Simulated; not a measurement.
`[NH2][Hf]([NH2])([NH2])[F]` + `ClC1CO1` → `[NH2][Hf]([NH2])([F])[Cl]` + `NC1CO1`  (formal exchange of groups at the Hf–N bond)

Program: an electronic-structure code. Geometries: PBE0-D4/def2-TZVP. ΔE: electronic, gas phase. CBS: MP2 limit from def2 TZ/QZ plus the TZ coupled-cluster correction, frozen cores. DFT in def2-TZVPP. def2 core potentials past Kr. For Hf outer-core shells are correlated without core-valence functions, which leaves a few kJ/mol of doubt a bond. One conformer a species, not always the lowest.

```json
{"species": "`[NH2][Hf]([NH2])([NH2])[F]`", "PBE0-D4 energy (Eh)": "-315.77397"}
{"species": "`ClC1CO1`", "PBE0-D4 energy (Eh)": "-613.14921"}
{"species": "`[NH2][Hf]([NH2])([F])[Cl]`", "PBE0-D4 energy (Eh)": "-719.96580"}
{"species": "`NC1CO1`", "PBE0-D4 energy (Eh)": "-209.00528"}
```

Problem. Work out ΔE.

Solution. ΔE = (-719.96580) + (-209.00528) − (-315.77397) − (-613.14921) = -0.04790 Eh = -125.8 kJ/mol. CCSD(T)/CBS gives -120.0 kJ/mol.

Largest T1 diagnostic among the species: 0.015.

From PBE to PBE0 (25 % exact exchange), in def2-TZVPP and without D4, ΔE moves by −7.8 kJ/mol. Leaving LDA and LC-ωPBE aside and taking each functional with its dispersion term where it has one, the values, not all of them listed here, spread over 16.2 kJ/mol, from BHLYP-D4 to BLYP-D4. LDA lies −3.3 kJ/mol from PBE without D4.

Wall times of runs on species here (7 to 11 atoms): BLYP-D4/def2-TZVPP single point (4 runs), 1.1 to 2.3 s each; CCSD(T)/def2-TZVPP single point (4 runs), 25 s to 5.9 min each. They ran on 2 to 4 threads of Arm Neoverse V1 or Arm Neoverse V2 (where recorded). Some hosts were shared, so the times are rough. The program was a development build.
